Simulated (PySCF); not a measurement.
**`CC#[N]->[Al+3](<-[OH2])(<-[OH2])(<-[OH2])(<-[OH2])<-[OH2]`, [C2H13AlNO5]3+, charge +3**

Geometry:
```tsv
atom	x (Å)	y (Å)	z (Å)
Al1	0.021	0.012	-0.835
N2	-0.032	0.010	1.139
C3	-0.064	-0.007	2.289
C4	-0.096	-0.031	3.686
H5	-0.989	0.479	4.049
H6	0.783	0.472	4.090
H7	-0.108	-1.061	4.042
O8	0.073	0.011	-2.689
H9	0.186	-0.760	-3.259
H10	-0.011	0.781	-3.266
O11	1.867	0.192	-0.716
H12	2.379	0.107	0.097
H13	2.493	0.380	-1.430
O14	-1.828	-0.176	-0.831
H15	-2.416	-0.086	-0.071
H16	-2.380	-0.388	-1.596
O17	-0.166	1.864	-0.819
H18	0.535	2.511	-0.666
H19	-0.995	2.356	-0.875
O20	0.207	-1.843	-0.812
H21	-0.498	-2.490	-0.683
H22	1.038	-2.333	-0.843
```

Total charge +3.

Computed, not measured: GIAO B97-2/def2-SVP magnetisability, rotational g tensor and spin-rotation constants, non-relativistic, gas phase in PySCF 2.14.0. Geometry: GFN2-xTB.

For an ion the centre-of-mass motion in the field is neglected.

Give the nuclear spin-rotation constants along the inertial axes (H = +C I·J) beside the isotropic shieldings.

Rotational constants 1.8312, 0.8022, 0.8015 GHz. A star marks the isotopologue with that one atom substituted, in its own axes.
```csv
atom,isotope,Caa (kHz),Cbb (kHz),Ccc (kHz),mean (kHz),σ (ppm)
Al1,27Al,0.514,0.220,0.219,0.318,605.8
N2,14N,0.018,0.113,0.113,0.081,97.1
H5,1H,-0.199,-0.078,-0.078,-0.118,28.5
H6,1H,-0.200,-0.078,-0.078,-0.118,28.5
H7,1H,-0.202,-0.077,-0.077,-0.119,28.5
H9,1H,-0.178,-0.099,-0.099,-0.125,26.8
H10,1H,-0.174,-0.100,-0.100,-0.124,26.8
H12,1H,-0.135,-0.109,-0.109,-0.117,27.0
H13,1H,-0.162,-0.102,-0.102,-0.122,26.9
H15,1H,-0.144,-0.106,-0.106,-0.119,26.9
H16,1H,-0.157,-0.104,-0.104,-0.122,27.0
H18,1H,-0.299,-0.072,-0.072,-0.147,26.9
H19,1H,-0.303,-0.071,-0.071,-0.149,27.0
H21,1H,-0.297,-0.072,-0.072,-0.147,27.0
H22,1H,-0.303,-0.072,-0.071,-0.149,27.0
C3,13C*,0.016,0.338,0.338,0.231,64.8
C4,13C*,0.126,0.067,0.067,0.086,201.5
O8,17O*,-0.109,-0.051,-0.051,-0.070,309.9
O11,17O*,-0.093,-0.049,-0.066,-0.069,307.3
```
Where two moments of inertia are equal or nearly so, the constants along those axes are given as their average.
For the geometry as given, no vibrational averaging.

Cost: the PySCF run behind this (22 atoms in its input) needed 46 s of wall time on one thread of Arm Neoverse V1, with a peak memory of 0.86 GiB. The host was shared with other jobs, which can slow a run.
